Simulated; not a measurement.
GaMe2(chelate): binding per atom (eV) at several levels, gas phase, relaxed structures. Binding counts from free atoms in the multiplicity of their measured ground term, without zero-point energy. The structures are stationary points that may keep the symmetry of their start.

```csv
species,state,geometry,PBE-D4/def2-SVP,PBE-D4/def2-TZVP,PBE0-D4/def2-SVP,PBE0-D4/def2-TZVP
GaMe2(k2-BH4) (C2H10BGa),singlet,r2SCAN-D4/def2-SVP,3.51,3.50,3.50,3.48
GaMe2(acac) (C7H13GaO2),singlet,r2SCAN-D4/def2-SVP,4.44,4.39,4.37,4.31
GaMe2(hfac) (C7H7F6GaO2),singlet,PBE-D4/def2-SVP,4.72,4.61,4.55,4.45
```

Problem. Estimate the column for r2SCAN-D4/def2-TZVP.

Solution. GaMe2(k2-BH4) (C2H10BGa) 3.50; GaMe2(acac) (C7H13GaO2) 4.31; GaMe2(hfac) (C7H7F6GaO2) 4.46.

Timing: 33 timed runs behind this took 2 to 86 s of wall time each (median 4.7 s), on 2 threads of AMD EPYC 7R13, plus one NVIDIA H100 GPU for 22 of the runs. Shared hosts and GPUs; development build.
